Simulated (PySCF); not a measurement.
Several orderings of computed values.

All species are isolated and taken at one optimised geometry, non-relativistic unless stated; the electronic structure was computed with PySCF and density fitting.

Dipoles, sizes and rotational constants follow the conformer. The torsions of the flexible species, by atom-mapped SMILES:
- `[NH2:1][Si@@H:2]1[S:3][Si@@H:4]([SiH3:5])[Si@H:6]1[NH:7][SiH3:8]`: Si4–Si6–N7–Si8 149°, H–N1–Si2–S3 -67°, H–N1–Si2–S3 68°
- `[F:1][C:2]([F:3])([F:4])[c:5]1[cH:6][c:7](=[S:8])[cH:9][cH:10][o:11]1`: F1–C2–C5–C6 120°
- `[O:1]=[C:2]([F:3])[c:4]1[cH:5][cH:6][cH:7][c:8]([C:9](=[O:10])[F:11])[cH:12]1`: O1–C2–C4–C5 0°, C7–C8–C9–O10 0°
- `[CH3:1][C:2]([CH3:3])=[P:4][C:5]([F:6])([F:7])[C:8]([F:9])([F:10])[F:11]`: C2–P4–C5–F6 -55°, P4–C5–C8–F9 180°
- `[N:1]#[C:2][CH2:3][CH2:4][CH:5]1[CH2:6][CH2:7][CH2:8]1`: C2–C3–C4–C5 65°, C3–C4–C5–C6 176°
- `[CH3:1][CH2:2][CH2:3][C:4](=[C:5]=[O:6])[CH2:7][F:8]`: C1–C2–C3–C4 -179°, C2–C3–C4–C5 102°, C3–C4–C7–F8 -77°
- `[O:1]=[S:2](=[O:3])([O-:4])[OH:5]`: H–O5–S2–O1 133°
- `[CH2:1]=[CH:2][CH2:3][P-:4][c:5]1[cH:6][cH:7][n:8][cH:9][cH:10]1`: C1–C2–C3–P4 -123°, C2–C3–P4–C5 77°, C3–P4–C5–C6 1°
- `[CH3:1][C:2]([CH2:3][F:4])[C+:5]([CH3:6])[CH:7]=[O:8]`: C1–C2–C3–F4 179°, C1–C2–C5–C6 -11°, C2–C5–C7–O8 -106°

The conformers of `C1=C(N2CCCC2)C1` and `N#CC1CCCCC1` aren't listed.

Question: Rank by HOMO energy, lowest first (PBE0/pcSseg-1 at GFN2-xTB geometries).
A. `C1=C(N2CCCC2)C1`
B. `FS(F)(F)F`
C. `N[Si@@H]1S[Si@@H]([SiH3])[Si@H]1N[SiH3]`
D. `O=C(F)C1=CC=CC(C(=O)F)=C1`
E. `c1c(C(F)(F)F)occc1=S`
F. `CC(C)=PC(F)(F)C(F)(F)F`

Answer: B (-10.09 eV), D (-8.77 eV), F (-7.42 eV), C (-6.77 eV), E (-6.50 eV), A (-5.33 eV).

Give the two extremes of that set in hartree.

`FS(F)(F)F`: -0.371 Eh; `C1=C(N2CCCC2)C1`: -0.196 Eh.

Question: Rank by dipole moment, highest first (PBE0/pcSseg-1 at GFN2-xTB geometries).
A. `CCCC(=C=O)CF`
B. `CC(C)=PC(F)(F)C(F)(F)F`
C. `FC(F)(F)c1cc(=S)cco1`
D. `O=C(F)c1cccc(C(=O)F)c1`
E. `N#CCCC1CCC1`

Answer: E (3.95 D), B (3.48 D), C (3.02 D), D (2.81 D), A (2.22 D).

Question: Rank by HOMO–LUMO gap, lowest first (PBE0/pcSseg-1 at GFN2-xTB geometries).
A. `C1=C(N2CCCC2)C1`
B. `C1CCCCC1C#N`
C. `CC(C)=PC(F)(F)C(F)(F)F`
D. `CCCC(=C=O)CF`
E. `O=C(c1cccc(C(F)=O)c1)F`
F. `S(F)(F)(F)F`
G. `C1CCC1CCC#N`
H. `FC(F)(F)c1cc(=S)cco1`

Answer: H (3.81 eV), C (5.41 eV), D (5.81 eV), E (6.02 eV), A (6.51 eV), F (7.32 eV), G (9.41 eV), B (9.56 eV).

Question: Rank by smallest rotational constant, highest first (GFN2-xTB).
A. `C[C](CF)[C+](C)C=O` [radical]
B. `CCCC(=C=O)CF`
C. `O=S(=O)([O-])O`
D. `C=CC[P-]c1ccncc1`
E. `FS(F)(F)F`
F. `N[Si@H]1[Si@H](N[SiH3])[Si@H]([SiH3])S1`
G. `N#CCCC1CCC1`
H. `O=C(F)c1cccc(C(=O)F)c1`

Answer: C (4.969 GHz), E (3.028 GHz), A (1.156 GHz), G (1.042 GHz), B (0.882 GHz), D (0.598 GHz), H (0.444 GHz), F (0.372 GHz).

By how much do the two ends of that ranking differ?

By 4.597 GHz, between `O=S(=O)([O-])O` and `N[Si@@H]1S[Si@@H]([SiH3])[Si@H]1N[SiH3]`.

Cost: 12 timed runs behind this (inputs of 5 to 20 atoms) took 3.4 s to 3.4 min of wall time each (median 42 s), on one thread of various Arm Neoverse and Intel Xeon processors (where recorded). Some hosts were shared, so the times are rough.
